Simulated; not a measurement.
`FC1N=C1[TeH]` + `OCF` → `OC(F)[TeH]` + `FC1C=N1` at 600 K and 1 bar (formal exchange of groups at a Te–C bond).

Computed with an electronic-structure code on PBE0-D4/def2-TZVP structures; ΔE is electronic, products minus reactants. CCSD(T)/CBS is the MP2 limit (def2-TZVPP, def2-QZVPP) plus CCSD(T) − MP2 in def2-TZVPP, frozen cores. def2 core potentials past Kr. For Te outer-core shells are correlated without core-valence functions, which leaves a few kJ/mol of doubt a bond. Each species was taken in one conformer, which may not be the lowest.

```
       species  CCSD(T)/CBS energy (Eh)  H − E (kJ/mol)  S (J/(mol·K))
`FC1N=C1[TeH]`               -499.43340           139.8          397.5
         `OCF`               -214.81254           149.8          300.3
  `OC(F)[TeH]`               -482.52376           153.8          387.4
     `FC1C=N1`               -231.70883           133.2          312.7
```

H − E and S are ideal-gas, rigid-rotor, harmonic terms from PBE0-D4/def2-TZVP, for one conformer and one mirror image of each species. 1 Eh = 2625.50 kJ/mol, R = 8.31446 J/(mol·K).

Problem. By hand: ΔE, ΔH, ΔS and ΔG.

Solution. ΔE = (-482.52376) + (-231.70883) − (-499.43340) − (-214.81254) = 0.01335 Eh = 35.1 kJ/mol. Δ(H − E) = 153.8 + 133.2 − 139.8 − 149.8 = -2.6, so ΔH = 32.5 kJ/mol. ΔS = 387.4 + 312.7 − 397.5 − 300.3 = 2.3 J/(mol·K). ΔG = 32.5 − 600 × (2.3)/1000 = 31.1 kJ/mol.

Problem. By hand: the equilibrium constant, and the temperature at which ΔG would vanish if ΔH and ΔS stayed fixed.

Solution. log₁₀ K = −ΔG/(RT ln 10) = -2.7. ΔG = 0 at ΔH/ΔS = 14130 K, far beyond where these terms or the molecules hold.

The number of gas molecules stays the same, so ΔS is small and ΔH decides. A doubt of 5 kJ/mol in ΔE shifts log₁₀ K by 0.4 here. Other conformers and mirror images would add mixing entropy, several J/(mol·K) or more a flexible species. These are equilibria of isolated gas molecules and say nothing of rates. Largest T1 diagnostic: 0.013 (customary marks: 0.02 for closed shells, 0.045 for open ones).

Wall-clock times of runs on species here (6 to 7 atoms): PBE0-D4/def2-TZVPP single point (4 runs), 0.9 to 2.3 s each; MP2/def2-QZVPP single point (4 runs), 4.3 to 14 s each; PBE0-D4/def2-TZVP relaxation (4 runs), 6.5 to 24 s each; CCSD(T)/def2-TZVPP single point (4 runs), 7.5 s to 2.1 min each; PBE0-D4/def2-TZVP vibrational analysis (4 runs), 24 to 85 s each. They ran on 2 to 4 threads of AMD EPYC 9R14 or Arm Neoverse V1 (where recorded). Some hosts were shared, and the program was a development build.
